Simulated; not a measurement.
Results of a calculation; reference values are marked as such.
Bk XIV, configuration [Hg] 5f2 6p2. Level of theory: Dirac Kohn-Sham, LB94 model potential, spin-unpolarised, spherical densities, finite nucleus; open shells fill j = l - 1/2 first; Fermi nuclear charge, rms radius 5.82 fm (estimated from 0.836 A^(1/3) + 0.57 fm) (a radial shooting solver on a logarithmic mesh with Libxc functionals).

Normalised radial functions P(r) = r R(r) (large component), r in bohr:

```
   r/bohr * 5d3/2 (the largest magnitude, 1.35, reaches the edge; | marks zero)
 0.002481                             *
 0.003309                             *
 0.004378                             *
 0.005839                             *
 0.007788                             *
  0.01031                             *
  0.01374                             |*
  0.01833                             |*
  0.02426                             |  *
  0.03235                             |   *
  0.04315                             |      *
  0.05709                             |         *
  0.07614                             |          *
   0.1016                             |        *
   0.1344                             | *
   0.1792                    *        |
   0.2371             *               |
   0.3163                  *          |
   0.4218                             |     *
   0.5582                             |                      *
   0.7444                             |                          *
   0.9929                             |                 *
    1.314                             |       *
    1.752                             | *
    2.337                             *
    3.092                             *
    4.124                             *
```

5d3/2: eigenvalue -364.23 eV, 2 radial nodes at r = 0.142, 0.383 bohr, <r> = 0.746 bohr, 90 % of the charge inside 1.07 bohr.

The run behind this took 0.23 s of wall time on one thread (processor not recorded).
